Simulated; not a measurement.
All-electron atom: neutral rutherfordium in [Rn] 5f14 6d2 7s2. Method: scalar-relativistic Kohn-Sham, LDA (Slater exchange, VWN5 correlation), spin-polarised, spherical densities, point nucleus; open shells are filled with parallel spins first (spin-orbit coupling, left out, can overturn this in heavy ions); hard spherical wall at 5 bohr; computed with a radial shooting solver on a logarithmic mesh with Libxc functionals.

Radial electron density D(r) = 4 pi r^2 rho(r):

```
   r/bohr * D(r) (the largest magnitude, 212, reaches the edge; | marks zero)
0.0005561 |     *
0.0007477 |       *
 0.001005 |           *
 0.001341 |               *
 0.001803 |                    *
 0.002423 |                          *
 0.003258 |                                *
 0.004346 |                                     *
 0.005843 |                                        *
 0.007855 |                                       *
  0.01048 |                                    *
  0.01409 |                                  *
  0.01894 |                                      *
  0.02526 |                                               *
  0.03396 |                                                      *
  0.04566 |                                                 *
  0.06139 |                                           *
  0.08188 |                                                 *
   0.1101 |                                                    *
    0.148 |                                      *
   0.1974 |                                     *
   0.2654 |                                       *
   0.3568 |                      *
   0.4759 |              *
   0.6398 |              *
   0.8602 |        *
    1.157 |    *
    1.543 |  *
    2.074 |*
    2.788 |*
    3.719 *
```

D(r) has 5 maxima, at r = 0.00643, 0.0351, 0.101, 0.239, 0.550 bohr, and minima at 0.0140, 0.0624, 0.174, 0.480 bohr, inside which lie 1.79, 10.68, 30.33, 63.37 electrons.

Time and hardware: the run behind this took 0.43 s on one thread (processor not recorded).
